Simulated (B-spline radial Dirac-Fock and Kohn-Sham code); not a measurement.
**X-ray scattering factor of Ds³³⁺**

System: Ds³³⁺, [Xe] 4f14 5d9 (predicted ground configuration).

Input of the calculation (task.json; shells as n, l, electrons):

```json
{"items": [{
  "Z": 110,
  "q": 33,
  "cfg": [[1, 0, 2], [2, 0, 2], [2, 1, 6], [3, 0, 2], [3, 1, 6], [3, 2, 10], [4, 0, 2], [4, 1, 6], [4, 2, 10], [4, 3, 14], [5, 0, 2], [5, 1, 6], [5, 2, 9]],
  "A": 282,
  "rrms": 6.0522,
  "do": ["scatter"],
  "s": [0.0, 0.05, 0.1, 0.15, 0.2, 0.25, 0.3, 0.35, 0.4, 0.45, 0.5, 0.6, 0.7, 0.8, 0.9, 1.0, 1.1, 1.2, 1.4, 1.6, 1.8, 2.0, 2.5, 3.0, 3.5, 4.0, 5.0, 6.0],
  "pz": [0, 0.1, 0.14, 0.19, 0.27, 0.38, 0.52, 0.73, 1.0, 1.4, 2.0, 2.7, 3.8, 5.3, 7.4, 10.0, 14.0, 20.0, 28.0, 39.0, 54.0],
  "hv_scatter": [1000, 2000, 17479.3, 20000, 30000, 100000, 200000, 1000000]
}]}
```

Launch: `python xray_run.py task.json out`

These are calculated numbers from a radial atomic solver; the model is Dirac-Fock orbitals of the configuration average with a finite nucleus. f₀ is the Fourier transform of the spherical electron density, S the Waller-Hartree incoherent function, and s = sin θ/λ.

```csv
s (Å⁻¹),f₀,S
0,77.000,0.000
0.05,76.851,0.121
0.1,76.408,0.477
0.15,75.679,1.054
0.2,74.682,1.829
0.25,73.435,2.771
0.3,71.965,3.848
0.35,70.301,5.026
0.4,68.473,6.274
0.45,66.515,7.563
0.5,64.459,8.870
0.6,60.180,11.479
0.7,55.871,14.024
0.8,51.717,16.487
0.9,47.847,18.875
1,44.332,21.195
1.1,41.192,23.440
1.2,38.411,25.594
1.4,33.756,29.554
1.6,29.980,32.995
1.8,26.770,35.960
2,23.966,38.566
2.5,18.525,44.162
3,15.185,48.985
3.5,13.222,53.158
4,11.805,56.603
5,9.266,61.488
6,7.182,64.713
```

f₀ starts at the number of electrons, 77, and has fallen to half at s ≈ 1.20 Å⁻¹. The sum of ⟨r²⟩ over the electrons is 8.094 bohr².
